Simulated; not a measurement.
Coulomb parameter of the 5f shell of neutral einsteinium in the model configuration [Rn] 5f10 7s2 7p1, as a second difference U = [E(n + 0.25) + E(n - 0.25) - 2 E(n)] / (0.25)^2 with all orbitals relaxed. "Bare": the charge of the atom changes with n. "Screened": the 7p shell takes up the change at fixed total charge, which measures U(5f,5f) + U(7p,7p) - 2 U(5f,7p). Method: scalar-relativistic Kohn-Sham, PBEsol, spin-unpolarised, spherical densities, finite nucleus; Fermi nuclear charge, rms radius 5.85 fm (estimated from 0.836 A^(1/3) + 0.57 fm); computed with a radial shooting solver on a logarithmic mesh with Libxc functionals.

| case | configuration | E - E(n) (eV) |
|---|---|---|
| start | [Rn] 5f10 7s2 7p1 | 0.000 |
| bare +0.25 | [Rn] 5f10.25 7s2 7p1 | -2.595 |
| bare -0.25 | [Rn] 5f9.75 7s2 7p1 | 3.342 |
| screened +0.25 | [Rn] 5f10.25 7s2 7p0.75 | -2.279 |
| screened -0.25 | [Rn] 5f9.75 7s2 7p1.25 | 2.679 |

U(bare) = 11.953 eV, U(screened by 7p) = 6.410 eV, against the Slater integral F0(5f,5f) = 22.533 eV with frozen orbitals. The step up makes a negative ion, whose loosely bound charge lowers the bare value.

Time and hardware: 5 timed runs behind this took 0.31 to 0.33 s of wall time each (median 0.32 s), on one thread (processor not recorded).
